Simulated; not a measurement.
`C[Si]([SiH3])(Cl)Cl` + H–F → `F[Si]([SiH3])(Cl)Cl` + CH₄ at 400 K and 1 bar (ligand exchange at the Si–C bond).

Program: an electronic-structure code. Geometries: PBE0-D4/def2-TZVP. ΔE: electronic, gas phase. CCSD(T)/CBS is the MP2 limit (def2-TZVPP, def2-QZVPP) plus CCSD(T) − MP2 in def2-TZVPP, frozen cores. This one scheme is used for every species.

```
              species  CCSD(T)/CBS energy (Eh)  H − E (kJ/mol)  S (J/(mol·K))
`C[Si]([SiH3])(Cl)Cl`              -1539.49431           212.7          432.9
                  H–F               -100.39570            36.5          182.2
`F[Si]([SiH3])(Cl)Cl`              -1599.47838           119.0          409.6
                  CH₄                -40.46206           131.3          197.2
```

H − E and S are ideal-gas, rigid-rotor, harmonic terms from PBE0-D4/def2-TZVP. 1 Eh = 2625.50 kJ/mol, R = 8.31446 J/(mol·K).

Task: By hand: ΔE, ΔH, ΔS and ΔG.

Result: ΔE = (-1599.47838) + (-40.46206) − (-1539.49431) − (-100.39570) = -0.05043 Eh = -132.4 kJ/mol. Δ(H − E) = 119.0 + 131.3 − 212.7 − 36.5 = 1.1, so ΔH = -131.3 kJ/mol. ΔS = 409.6 + 197.2 − 432.9 − 182.2 = -8.3 J/(mol·K). ΔG = -131.3 − 400 × (-8.3)/1000 = -128.0 kJ/mol.

Task: By hand: the equilibrium constant, and the temperature at which ΔG would vanish if ΔH and ΔS stayed fixed.

Result: log₁₀ K = −ΔG/(RT ln 10) = 16.7. ΔG = 0 at ΔH/ΔS = 15819 K, far beyond where these terms or the molecules hold.

The number of gas molecules stays the same, so ΔS is small and ΔH decides. A doubt of 5 kJ/mol in ΔE shifts log₁₀ K by 0.7 here. These are equilibria of isolated gas molecules and say nothing of rates. Largest T1 diagnostic: 0.011 (customary marks: 0.02 for closed shells, 0.045 for open ones).

Wall times of runs on species here (2 to 11 atoms): PBE0-D4/def2-TZVPP single point (4 runs), 0.15 to 4.7 s each on 2 to 4 threads; PBE0-D4/def2-TZVP relaxation (4 runs), 0.76 to 33 s each on 2 to 4 threads; MP2/def2-QZVPP single point (2 runs), 9.5 to 28 s each on 4 threads; PBE0-D4/def2-TZVP vibrational analysis (4 runs), 1.2 s to 3.2 min each on 2 to 4 threads. The processor wasn't recorded. The program was a development build.
